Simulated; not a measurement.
Results of a calculation; reference values are marked as such.
Bi3+, 80 electrons, occupied as [Hg].

Level of theory: Dirac Kohn-Sham, PBEsol, spin-unpolarised, spherical densities, point nucleus (a radial shooting solver on a logarithmic mesh with Libxc functionals).

Energy parts (eV):
part                       energy
total                  -587058.21
kinetic                 686726.82
electron-nucleus      -1486618.33
Hartree                 223501.50
exchange-correlation    -10668.21

Orbitals (lengths in bohr, moments of r in powers of bohr; r(90%) holds 90 % of the orbital's charge):
| orbital | occ. | eigenvalue (eV) | r(90%) |
|---|---|---|---|
| 1s1/2 | 2 | -90520.20 | 0.0290 |
| 2s1/2 | 2 | -16272.55 | 0.103 |
| 2p1/2 | 2 | -15634.52 | 0.0902 |
| 2p3/2 | 4 | -13315.54 | 0.102 |
| 3s1/2 | 2 | -3948.597 | 0.252 |
| 3p1/2 | 2 | -3660.648 | 0.244 |
| 3p3/2 | 4 | -3141.460 | 0.266 |
| 3d3/2 | 4 | -2670.197 | 0.240 |
| 3d5/2 | 6 | -2560.123 | 0.247 |
| 4s1/2 | 2 | -927.5656 | 0.541 |
| 4p1/2 | 2 | -802.4670 | 0.549 |
| 4p3/2 | 4 | -674.4151 | 0.598 |
| 4d3/2 | 4 | -471.1361 | 0.620 |
| 4d5/2 | 6 | -447.2403 | 0.636 |
| 5s1/2 | 2 | -185.3878 | 1.18 |
| 4f5/2 | 6 | -183.3435 | 0.693 |
| 4f7/2 | 8 | -177.8513 | 0.703 |
| 5p1/2 | 2 | -141.9836 | 1.27 |
| 5p3/2 | 4 | -117.2223 | 1.40 |
| 5d3/2 | 4 | -56.6445 | 1.79 |
| 5d5/2 | 6 | -53.5850 | 1.85 |
| 6s1/2 | 2 | -40.0605 | 2.87 |
| 6p1/2 | 0 | -29.9563 | 3.33 |
| 6p3/2 | 0 | -26.7585 | 3.64 |

The highest occupied level is 6s1/2 at -40.060 eV. The density falls to 0.001 e/bohr^3 at r = 3.45 bohr.

Cost: the calculation behind this took 0.24 s of wall time on one thread (processor not recorded).
